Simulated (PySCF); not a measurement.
Isomers of C4H9NOSi2. The calculation used PySCF 2.14.0, density-fitted response routines, TDDFT B3LYP/def2-SVPD, vertical, gas phase, core orbitals frozen in the response. Geometries: GFN2-xTB; one conformer of each isolated species. Triplets are in the Tamm–Dancoff approximation.

A. `C#C[Si@](N)(C=C)[SiH2]O`
B. `C1[C@H](C#N)[SiH2]C[SiH2]O1`
C. `C=C[SiH2][C@@H](C#N)O[SiH3]`
D. `[SiH3]O[Si@@H](C#N)CC=C`

Lowest singlet levels (six at most, fewer where fewer were computed) with oscillator strengths:

1. 221 nm (f 0.042); 200 nm (f 0.083); 186 nm (f 0.005); 181 nm (f 0.028); 179 nm (f 0.106); 177 nm (f 0.104); T1 4.35 eV
2. 232 nm (f 0.008); 222 nm (f 0.014); 218 nm (f 0.010); 215 nm (f 0.006); 207 nm (f 0.032); 204 nm (f 0.012); T1 4.41 eV
3. 183 nm (f 0.008); 176 nm (f 0.008); 175 nm (f 0.004); 172 nm (f 0.008); 169 nm (f 0.003); 167 nm (f 0.011); T1 6.31 eV
4. 202 nm (f 0.002); 195 nm (f 0.002); 191 nm (f 0.017); 184 nm (f 0.002); 177 nm (f 0.019); 176 nm (f 0.109); T1 4.36 eV

Task: Match each spectrum to its molecule.

Result: 1 = D, 2 = A, 3 = B, 4 = C.
- A: S1 at 5.34 eV, HOMO→LUMO (91%); Löwdin shares by element: HOMO nitrogen 53%, carbon 23% or more, hydrogen 5% or more (atoms not listed hold the other 19%); LUMO silicon 38%, oxygen 11%, carbon 8% or more (atoms not listed hold the other 43%); HOMO -7.20 and LUMO -0.92 eV.
- B: S1 at 6.78 eV, HOMO→LUMO (93%); Löwdin shares by element: HOMO oxygen 25%, carbon 24% or more, nitrogen 10% (atoms not listed hold the other 41%); LUMO silicon 36%, carbon 8% or more, hydrogen 7% or more (atoms not listed hold the other 49%); HOMO -8.13 and LUMO -0.39 eV.
- C: S1 at 6.15 eV, HOMO-1→LUMO (55%), HOMO→LUMO (23%), HOMO-1→LUMO+1 (10%); Löwdin shares by element: HOMO carbon 67% or more, silicon 8% or more (atoms not listed hold the other 26%); LUMO carbon 48% or more, silicon 10% or more, nitrogen 6% (atoms not listed hold the other 36%); HOMO -8.03 and LUMO -1.01 eV.
- D: S1 at 5.61 eV, HOMO→LUMO (94%); Löwdin shares by element: HOMO carbon 76% or more, silicon 6% or more (atoms not listed hold the other 18%); LUMO silicon 26%, carbon 17% or more, nitrogen 16% (atoms not listed hold the other 41%); HOMO -7.42 and LUMO -1.11 eV.

Time and hardware: 4 timed runs behind this (TDDFT B3LYP/def2-SVPD; inputs of 17 atoms) took 56 s to 2.8 min of wall time each, on one thread of various Arm Neoverse and Intel Xeon processors. The hosts were shared with other jobs.
